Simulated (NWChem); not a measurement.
|  | SMILES | formula | geometry optimised at |
|---|---|---|---|
| A | [SiH]S | SiH2S, singlet | PBE-D3(BJ)/def2-SVP |
| B | n1c(S(O)(=O)=O)csc1 | C3H3NO3S2 | PBE-D3(BJ)/def2-SVP |
| C | C1=N[SiH2][Si@H]1Cl | CH4ClNSi2 | PBE0/def2-SVP |
| D | O=C[SiH2][SiH3] | CH6OSi2 | PBE0/def2-SVP |

Problem. Rank by solvation free energy in water, lowest first, as NWChem gives it at B3LYP/def2-SVP with SMD on gas-phase geometries. Flexible species stand in one conformer each, which need not be the lowest.

Solution. B (-12.7 kcal/mol), A (-1.0 kcal/mol), C (0.0 kcal/mol), D (0.9 kcal/mol)
